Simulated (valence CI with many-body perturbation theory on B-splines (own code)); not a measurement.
Results of a calculation; reference values are marked as such.
## Level structure of Db34+

Level of theory: valence CI with perturbative core correlation (CI+MBPT): three valence electrons over a frozen Dirac-Fock core [Xe] 4f14, a basis of 7 s, 7 p, 8 d, 6 f, 4 g, 1 h functions for each j, with the one-electron correlation potential Σ1, the two-electron term Σ2, the three-electron term Σ3, Breit, model QED; selected CI, second order for the rest, scaled by the run's own slope (own B-spline code, finite nucleus).

The last digits are not significant, and no measured levels were compared; by estimate large intervals hold to a few tenths of a per cent, small ones and those within an open d or f shell to about a per cent. Only levels of the ground parity were solved; by the run's estimate the other parity begins above the list, which can be wrong where configurations are misplaced.

Levels 1 to 19 of 19, with energies above the lowest level, (5d3/2^3) J=3/2. "Leading %" is the weight of the configuration and term that name the level; weights of strongly mixed levels are sums over their largest components and can fall short, so below about 35 % the name and the second component can differ from the true leading terms, or belong to a minority configuration. In the jj column 3d3/2^4 stands for four electrons in 3d with j = 3/2.

```tsv
No.	Configuration	Term	J	E (eV)	Leading %	Second component	g	Leading jj
1	5d3	4F	3/2	0.000	42	41 % 5d3 2D	0.743	5d3/2^3 (99 %)
2	5d3	4F	5/2	24.323	80	18 % 5d3 2D	1.062	5d3/2^2 5d5/2 (99 %)
3	5d3	4P	3/2	25.861	38	33 % 5d3 4F	1.169	5d3/2^2 5d5/2 (99 %)
4	5d3	2G	7/2	27.436	50	28 % 5d3 4F	1.039	5d3/2^2 5d5/2 (98 %)
5	5d3	2H	9/2	27.450	48	41 % 5d3 2G	1.034	5d3/2^2 5d5/2 (100 %)
6	5d3	4P	1/2	27.452	57	43 % 5d3 2P	1.802	5d3/2^2 5d5/2 (100 %)
7	5d3	2D	5/2	34.107	48	28 % 5d3 4P	1.224	5d3/2^2 5d5/2 (98 %)
8	5d3	4F	7/2	51.244	70	28 % 5d3 2G	1.136	5d3/2 5d5/2^2 (99 %)
9	5d3	4F	9/2	52.789	49	40 % 5d3 2H	1.136	5d3/2 5d5/2^2 (99 %)
10	5d3	4P	3/2	53.878	40	37 % 5d3 2D	1.110	5d3/2 5d5/2^2 (100 %)
11	5d3	2P	1/2	54.727	57	43 % 5d3 4P	1.529	5d3/2 5d5/2^2 (100 %)
12	5d3	4P	5/2	54.895	46	31 % 5d3 2D	1.324	5d3/2 5d5/2^2 (98 %)
13	5d3	2H	11/2	55.542	100		1.088	5d3/2 5d5/2^2 (100 %)
14	5d3	2D	5/2	57.716	45	42 % 5d3 2F	1.084	5d3/2 5d5/2^2 (99 %)
15	5d3	2F	7/2	57.790	76	22 % 5d3 2G	1.085	5d3/2 5d5/2^2 (99 %)
16	5d3	2D	3/2	63.459	83	13 % 5d3 2P	0.866	5d3/2 5d5/2^2 (98 %)
17	5d3	2G	9/2	79.663	48	40 % 5d3 4F	1.174	5d5/2^3 (99 %)
18	5d3	2P	3/2	83.193	44	39 % 5d3 2D	1.162	5d5/2^3 (98 %)
19	5d3	2D	5/2	86.145	58	21 % 5d3 2F	1.176	5d5/2^3 (98 %)
```

The ionisation energy to 5d2 3F_2 of the next ion comes out as 1128.3 eV (NIST: 1126 ± 5 eV (theoretical)). All 19 levels together are meant to be complete up to 89.592 eV.

The calculation behind this took 52 s on one thread of Arm Neoverse V2. The host was shared with other jobs.
